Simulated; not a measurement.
Computed order of ionisation of flerovium. At each step one electron was removed from each of the four highest sub-shells of the ion before, moves of one valence electron (up to charge 6) and the configuration listed by NIST were tried, and the lowest configuration was kept. Calculated with a radial shooting solver on a logarithmic mesh with Libxc functionals: Dirac Kohn-Sham, BLYP, spin-unpolarised, spherical densities, finite nucleus; Fermi nuclear charge, rms radius of each element as measured or else 0.836 A^(1/3) + 0.57 fm. Sub-shells are occupied by j as written (lower j first in brackets).

| species | lowest configuration found | margin to the next tried (eV) | IE (eV) |
|---|---|---|---|
| Fl14+ | [Rn] 5f14 | 57.297 | 292.22 |
| Fl15+ | [Hg] 5f14 6p(1/2: 2, 3/2: 3) | 45.430 | 313.46 |
| Fl16+ | [Hg] 5f14 6p(1/2: 2, 3/2: 2) | 48.364 | 334.97 |
| Fl17+ | [Hg] 5f14 6p(1/2: 2, 3/2: 1) | 51.404 | 356.76 |
| Fl18+ | [Hg] 5f14 6p(1/2: 2, 3/2: 0) | 54.540 | 436.57 |
| Fl19+ | [Hg] 5f(5/2: 6, 7/2: 7) 6p(1/2: 2, 3/2: 0) | 8.169 | 469.16 |
| Fl20+ | [Hg] 5f(5/2: 6, 7/2: 6) 6p(1/2: 2, 3/2: 0) | 6.090 | 502.35 |
| Fl21+ | [Hg] 5f(5/2: 6, 7/2: 5) 6p(1/2: 2, 3/2: 0) | 1.569 | 533.04 |
| Fl22+ | [Hg] 5f(5/2: 6, 7/2: 5) 6p(1/2: 1, 3/2: 0) | 3.102 | 559.78 |
| Fl23+ | [Hg] 5f(5/2: 6, 7/2: 5) | 5.916 | 595.59 |
| Fl24+ | [Hg] 5f(5/2: 6, 7/2: 4) | 9.050 | 630.81 |
| Fl25+ | [Hg] 5f(5/2: 6, 7/2: 3) | 9.275 | 666.60 |
| Fl26+ | [Hg] 5f(5/2: 6, 7/2: 2) | 9.502 | 702.94 |
| Fl27+ | [Hg] 5f(5/2: 6, 7/2: 1) | 9.732 | 739.82 |

Spin polarisation and multiplet splitting are left out, so open shells lie too high by an amount that depends on their filling.

Cost: 15 timed runs behind this needed 0.22 to 0.24 s of wall time each (median 0.24 s), on one thread (processor not recorded).
